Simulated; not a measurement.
One group Y is varied and pulled off as a radical: Y-Sn(N(CH3)2)3. All species are isolated molecules in the gas phase. Each species was relaxed from one start; no search for lower structures was made at this level. In the def2 sets, heavy atoms carry core potentials. Strings in code marks are SMILES.

All values below come from CAM-B3LYP-D3(BJ)/def2-SVP // PBE0-D3(BJ)/def2-SVP run with an electronic-structure code. All candidates: neutral, multiplicity 1.

```
Item             Result
-------------  --------
LUMO            1.50 eV
HOMO           -6.88 eV
HOMO–LUMO gap   8.38 eV
```

### Question
Identify which member has these values.
(A) `C[N](C)[Sn]([N](C)C)([N](C)C)[C](F)(F)F`
(B) `C[N](C)[Sn]([N](C)C)([N](C)C)[C](C)(C)C`
(C) `C[N](C)[Sn]([CH2]C(F)(F)F)([N](C)C)[N](C)C`
(D) `C=[CH][Sn]([N](C)C)([N](C)C)[N](C)C`

### Answer
B, `C[N](C)[Sn]([N](C)C)([N](C)C)[C](C)(C)C`. The others give `C[N](C)[Sn]([CH2]C(F)(F)F)([N](C)C)[N](C)C`: 1.33 eV, -7.07 eV, 8.40 eV; `C=[CH][Sn]([N](C)C)([N](C)C)[N](C)C`: 0.71 eV, -6.87 eV, 7.58 eV; `C[N](C)[Sn]([N](C)C)([N](C)C)[C](F)(F)F`: 1.05 eV, -7.22 eV, 8.26 eV
